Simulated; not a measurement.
Program: an electronic-structure code.

The input (input.yaml):

```yaml
crystal:
  periodic: [false, false, false]
  atoms:
    - { symbol: Ga, position_ang: [-0.009308, 0.286021, 0.137141] }
    - { symbol: Cl, position_ang: [-0.092116, 0.869163, 2.228978] }
    - { symbol: H, position_ang: [1.333584, -0.044196, -0.583187] }
    - { symbol: Cl, position_ang: [-1.909586, 0.308995, -0.911625] }
    - { symbol: H, position_ang: [-0.227344, -2.486522, 0.63398] }
    - { symbol: H, position_ang: [-0.118731, -2.188261, 1.333113] }
basis:
  gaussian: { orbitals: def2-SVP }
hamiltonian:
  xc: blyp
  dispersion: d4
neb:
  order_check: false
  images: 3
  f_tol: 0.05
  max_iterations: 8
  climbing: false
  final_atoms:
    - { symbol: Ga, position_ang: [0.29002135, -0.88548819, -0.236974] }
    - { symbol: Cl, position_ang: [-0.05339947, -0.12043528, 2.44262423] }
    - { symbol: H, position_ang: [1.35853294, 0.1817913, -0.65971836] }
    - { symbol: Cl, position_ang: [-1.82690681, -0.12292032, -0.40993339] }
    - { symbol: H, position_ang: [0.36558992, -2.43991615, -0.04372864] }
  initial_path: idpp
```

Command:

```bash
$ dft run input.yaml --threads 2 --pin off --max-ram 3072MiB --backend cpu --events-out ev --progress --plain --runs-dir out
```

**Question.** What does the program answer?

**Answer.** The program refused the input.

```
Error: invalid value for `neb.final_atoms`: lists 5 atoms but crystal.atoms has 6 — the final endpoint must contain the same atoms in the same order
```

Timing: the BLYP-D4/def2-SVP path search behind this (6 atoms in its input) lasted 0.02 s of wall time on 2 threads of Arm Neoverse V2. The host was shared, so the time is rough. The program was a development build.
